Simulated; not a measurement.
CH$_{7}$FOSi$_{2}$, SMILES `O[SiH](F)C[SiH3]` at its PBE0-D4/def2-TZVP geometry, where that method's forces vanish. Charge 0, multiplicity 1.

| atom | x (Å) | y (Å) | z (Å) |
| --- | --- | --- | --- |
| O1 | 2.2698 | -0.2711 | 1.4801 |
| Si2 | 1.0481 | -0.7073 | 0.4883 |
| F3 | 1.6347 | -1.0872 | -0.9520 |
| C4 | -0.2060 | 0.6290 | 0.2266 |
| Si5 | -1.6180 | 0.1932 | -0.9318 |
| H6 | 2.7511 | 0.5375 | 1.3007 |
| H7 | 0.4759 | -1.9304 | 1.0840 |
| H8 | -0.6250 | 0.8936 | 1.2043 |
| H9 | 0.2920 | 1.5250 | -0.1623 |
| H10 | -2.6525 | 1.2613 | -0.9086 |
| H11 | -2.2512 | -1.0840 | -0.5074 |
| H12 | -1.1189 | 0.0403 | -2.3217 |

Problem. For each bond, give half the difference of the two atoms' forces along it (eV/Å; positive pushes the atoms apart) under PBE-D4, r2SCAN-D4, B3LYP-D4, ωB97M-V in def2-TZVPP. (An estimate is asked.)

Solution. The program gave:
```json
{"bond": "O1–Si2", "length (Å)": "1.633", "PBE-D4": "0.26", "r2SCAN-D4": "0.04", "B3LYP-D4": "0.09", "ωB97M-V": "0.12"}
{"bond": "O1–H6", "length (Å)": "0.958", "PBE-D4": "0.33", "r2SCAN-D4": "0.02", "B3LYP-D4": "-0.02", "ωB97M-V": "-0.06"}
{"bond": "Si2–F3", "length (Å)": "1.601", "PBE-D4": "0.46", "r2SCAN-D4": "0.04", "B3LYP-D4": "0.19", "ωB97M-V": "0.16"}
{"bond": "Si2–C4", "length (Å)": "1.851", "PBE-D4": "-0.11", "r2SCAN-D4": "-0.02", "B3LYP-D4": "0.04", "ωB97M-V": "-0.02"}
{"bond": "Si2–H7", "length (Å)": "1.476", "PBE-D4": "-0.01", "r2SCAN-D4": "-0.04", "B3LYP-D4": "-0.16", "ωB97M-V": "-0.21"}
{"bond": "C4–Si5", "length (Å)": "1.878", "PBE-D4": "0.00", "r2SCAN-D4": "0.01", "B3LYP-D4": "0.13", "ωB97M-V": "0.07"}
{"bond": "C4–H8", "length (Å)": "1.096", "PBE-D4": "0.10", "r2SCAN-D4": "-0.01", "B3LYP-D4": "-0.07", "ωB97M-V": "-0.05"}
{"bond": "C4–H9", "length (Å)": "1.096", "PBE-D4": "0.11", "r2SCAN-D4": "0.01", "B3LYP-D4": "-0.06", "ωB97M-V": "-0.04"}
{"bond": "Si5–H10", "length (Å)": "1.487", "PBE-D4": "0.07", "r2SCAN-D4": "-0.02", "B3LYP-D4": "-0.10", "ωB97M-V": "-0.11"}
{"bond": "Si5–H11", "length (Å)": "1.487", "PBE-D4": "0.07", "r2SCAN-D4": "-0.02", "B3LYP-D4": "-0.07", "ωB97M-V": "-0.10"}
{"bond": "Si5–H12", "length (Å)": "1.485", "PBE-D4": "0.07", "r2SCAN-D4": "-0.02", "B3LYP-D4": "-0.08", "ωB97M-V": "-0.10"}
```

B3LYP here is the variant with VWN-RPA as its local correlation; programs differ in this.

Wall-clock times of runs on this molecule (12 atoms): PBE-D4/def2-TZVPP single point, 4.1 s; PBE0-D4/def2-TZVPP single point, 5.5 s; r2SCAN-D4/def2-TZVPP single point, 7.5 s; B3LYP-D4/def2-TZVPP single point, 9 s; wB97M-V/def2-TZVPP single point, 21 s; PBE0-D4/def2-TZVP relaxation, 72 s. They ran on 4 threads of Arm Neoverse V1. The hosts were shared with other jobs. The program was a development build.
